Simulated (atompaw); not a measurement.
# How hard is this technetium PAW (atompaw) potential?

Tc, PAW, made with atompaw 4.2.0.5 (LDA (PW92), scalar-relativistic). Core [Ar] 3d10, reference 4s2 4p6 4d5 5s2 5p0. Waves: 4s (bound): rc 1.60 bohr; 5s (bound): rc 1.70 bohr; 4p (bound): rc 1.70 bohr; 5p (bound, empty): rc 1.70 bohr; 4d (bound): rc 1.70 bohr; 4d channel at 0.15 Ry: rc 1.70 bohr; 4f channel at 0.4 Ry: rc 1.70 bohr. Local part: ultrasoft scheme with l = 4 at 1 Ry, radius 1.35 bohr. Core correction: smooth core density matched at 0.95 bohr. Augmentation charge: sinc compensation charge, radius 1.50 bohr; PAW radius 1.70 bohr; waves and projectors: custom rrkj gramschmidtortho.

The pseudo-atom Hamiltonian at the reference potential is diagonalised in spherical Bessel functions j_l(qr) that vanish at 20 bohr, with q² up to the cutoff. All-electron valence levels (Ry): 4s -5.3942, 5s -0.3865, 4p -3.3369, 5p -0.1118, 4d -0.5007.

Question: How do the lowest levels (Ry) of each channel move with the cutoff, and are there ghosts?

Answer:

```
cutoff (Ry)     s #1     s #2    s #3     p #1     p #2    p #3     d #1    f #1  Σ f·Δε (mRy)
          8  -5.1963  -0.3284  0.0126  -2.7583  -0.0646  0.0584  -0.0212  0.1099        6381.9
         10  -5.2949  -0.3463  0.0107  -3.0003  -0.0763  0.0554  -0.0777  0.1099        4413.9
         15  -5.3740  -0.3674  0.0085  -3.2711  -0.0941  0.0515  -0.2476  0.1099        1739.2
         21  -5.3929  -0.3805  0.0071  -3.3244  -0.1013  0.0501  -0.4350  0.1099         418.3
         25  -5.3937  -0.3834  0.0068  -3.3344  -0.1052  0.0493  -0.4713  0.1099         169.5
         30  -5.3938  -0.3856  0.0066  -3.3363  -0.1085  0.0487  -0.4944  0.1099          37.8
         40  -5.3941  -0.3864  0.0065  -3.3365  -0.1114  0.0482  -0.5003  0.1099           5.1
         50  -5.3942  -0.3865  0.0065  -3.3369  -0.1117  0.0481  -0.5004  0.1099           2.1
         55  -5.3942  -0.3865  0.0065  -3.3369  -0.1117  0.0481  -0.5006  0.1099           1.3
         60  -5.3942  -0.3865  0.0065  -3.3369  -0.1117  0.0481  -0.5007  0.1099           0.8
         80  -5.3942  -0.3865  0.0065  -3.3369  -0.1118  0.0481  -0.5007  0.1099           0.3
        400  -5.3942  -0.3865  0.0065  -3.3369  -0.1118  0.0481  -0.5007  0.1099           0.0
```

Result: no extra level below or beside the all-electron valence levels (s, p, d, f tested); 10 mRy is reached at 35 Ry and 1 mRy at 60 Ry.

Time and hardware: the atompaw run behind this took 3.5 s of wall time on one thread (processor not recorded).
